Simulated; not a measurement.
Species: Bk IV. Configuration: [Rn] 5f7 7s1 (not the ground configuration). Calculated with a radial shooting solver on a logarithmic mesh with Libxc functionals: scalar-relativistic Kohn-Sham, r2SCAN, spin-polarised, spherical densities, finite nucleus; open shells are filled with parallel spins first (spin-orbit coupling, left out, can overturn this in heavy ions); meta-GGA in the generalised Kohn-Sham scheme; Fermi nuclear charge, rms radius 5.82 fm (estimated from 0.836 A^(1/3) + 0.57 fm).

Normalised radial functions P(r) = r R(r), r in bohr:

r           6s up    7s up
0.001541   0.1056   0.0442
0.002106   0.1221   0.0512
0.002854   0.1365   0.0572
0.003898   0.1461   0.0612
0.005326   0.1450   0.0607
0.007276   0.1261   0.0528
0.00994    0.0817   0.0342
0.01347    0.0097   0.0041
0.0184    -0.0874  -0.0367
0.02514   -0.1809  -0.0758
0.03435   -0.2169  -0.0908
0.04693   -0.1336  -0.0558
0.0636     0.0693   0.0293
0.08688    0.2768   0.1160
0.1187     0.2446   0.1018
0.1622    -0.1119  -0.0482
0.2198    -0.4167  -0.1742
0.3002    -0.1690  -0.0652
0.4102     0.4526   0.1940
0.5603     0.5219   0.1991
0.7655    -0.2572  -0.1500
1.037     -0.9814  -0.3784
1.417     -0.9709  -0.1163
1.936     -0.4955   0.4166
2.645     -0.1359   0.7057
3.614     -0.0192   0.5465
4.898     -0.0013   0.2223
6.691     0.0000   0.0405
9.141     0.0000   0.0028

6s up: eigenvalue -91.090 eV, 5 radial nodes at r = 0.0139, 0.0581, 0.149, 0.327, 0.703 bohr, <r> = 1.29 bohr, 90 % of the charge inside 1.83 bohr. 7s up: eigenvalue -26.226 eV, 6 radial nodes at r = 0.0139, 0.0580, 0.149, 0.325, 0.681, 1.52 bohr, <r> = 2.95 bohr, 90 % of the charge inside 4.14 bohr.

Time and hardware: the calculation behind this took 0.38 s of wall time on one thread (processor not recorded).
